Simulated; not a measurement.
`CC1=N[CH]1[SnH3]` + HCl → `[Cl][SnH3]` + `CC1=NC1`  (ligand exchange at the Sn–C bond)

Isolated molecules relaxed with PBE0-D4/def2-TZVP; ΔE leaves out vibrations. CBS: MP2 limit from def2 TZ/QZ plus the TZ coupled-cluster correction, frozen cores. This one scheme is used for every species. DFT in def2-TZVPP. HSE06 is defined as in plane-wave codes. def2 core potentials past Kr. For Sn outer-core shells are correlated without core-valence functions, which leaves a few kJ/mol of doubt a bond.

```tsv
level	ΔE (kJ/mol)	difference from CCSD(T)/CBS
PBE-D4	-112.6	1.3
B97M-V	-127.0	-13.1
HSE06-D4	-118.8	-4.9
PBE-QIDH	-119.5	-5.6
PBE	-117.1	-3.2
PBE0	-122.8	-8.9
r2SCAN0	-126.0	-12.1
MP2/def2-TZVPP	-107.2	6.7
MP2/def2-QZVPP	-110.7	3.2
MP2/CBS(def2)	-112.7	1.2
CCSD(T)/CBS	-113.9	0
```

Largest T1 diagnostic among the species: 0.013.

The D4 term adds +7.1 kJ/mol with B3LYP and +4.2 kJ/mol with PBE0; it sums over pairs of atoms, weighted by their polarisabilities, and B3LYP, whose exchange is more repulsive, gets the larger term. From BLYP to BHLYP (50 % exact exchange), in def2-TZVPP and without D4, ΔE moves by −11.5 kJ/mol. In def2-TZVPP, CCSD(T) changes the Hartree–Fock value by +38.6 kJ/mol (the triples alone add +4.9 kJ/mol) and MP2 changes it by +39.8 kJ/mol.

B3LYP here is the variant with VWN-RPA as its local correlation; programs differ in this.

CCSD(T)/CBS has its own doubt, a few kJ/mol and more with outer-core shells, so smaller differences from it don't rank the levels.

Wall times of runs on species here (2 to 12 atoms): CCSD(T)/def2-QZVPP single point, 0.95 s on 2 threads; PBE0-D4/def2-TZVPP single point (4 runs), 0.2 to 2.4 s each on 2 to 4 threads; PBE0-D4/def2-TZVP relaxation (4 runs), 0.65 to 39 s each on 2 to 4 threads; PBE0-D4/def2-TZVP vibrational analysis (4 runs), 1.5 s to 2.1 min each on 2 to 4 threads. They ran on Arm Neoverse V1 or Intel Xeon 6975P-C (where recorded). Some hosts were shared with other jobs. The program was a development build.
